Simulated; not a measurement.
```yaml
crystal:
  periodic: [false, false, false]
  atoms:
    - {symbol: Cr, position_ang: [-0.390893, -0.228262, -0.004631]}
    - {symbol: Br, position_ang: [0.180842, 0.095787, 2.139260]}
    - {symbol: Br, position_ang: [0.210050, 0.132475, -2.134629]}
basis:
  gaussian: {orbitals: def2-TZVP, initial_orbitals: start.molden}
hamiltonian: {xc: pbe}
correlation: {method: rpa}
scf: {omitted_lower_state_checks: [starts]}
```

The file start.molden holds the orbitals of an earlier run on this structure, at another level or in another basis.

```sh
$ dft run in.yaml --threads 2 --pin off --events-out ev --progress --plain --max-ram 4352MiB
```

It prints (some lines left out):

```
Functional definition: PBE
1071 factors; integrals over basis functions are off by at most 5.4e-4 eV
mean field evaluation 1: about -168486.7752 eV, gradient 1.3e1 eV
mean field evaluation 2: about -168487.0622 eV, gradient 9.1e-1 eV
mean field evaluation 4: about -168487.0614 eV, gradient 6.3e-2 eV
mean field evaluation 8: about -168487.0614 eV, gradient 4.4e-6 eV
mean field -168487.06140104 eV, -6191.7853018563 hartree, gradient 4.4e-6 eV, S^2 0.000000; 0 other end points of the search recorded, 0 dependent functions left out; unrestricted orbitals would lower it
mean field evaluation 16: about -168388.5053 eV, gradient 2.5e0 eV
mean field evaluation 32: about -168389.6779 eV, gradient 6.7e-2 eV
23 core orbitals not correlated: weight in the atoms' cores, before any rotation towards them, 1.000 or more for the frozen orbitals, at most 0.000 for the correlated occupied ones
reference -168383.99234252 eV, -6187.9975838183 hartree; 24, 24 occupied and 94, 94 virtual orbitals, 1071 factors
Error: the energy between an occupied orbital and the lowest state that it is excited into in its spin channel is -0.1002 eV and must be positive: a state without a gap has no random-phase energy
```

Can the result of this run be used?

No. The run stopped with an error. The reference has no gap: an occupied orbital lies above an empty one, and the correlation energy can't be formed.

Run time: the run behind this (3 atoms in its input) lasted 34 s of wall time on 2 threads of Intel Xeon Platinum 8259CL. The host was shared, so the time is rough. The program was a development build.
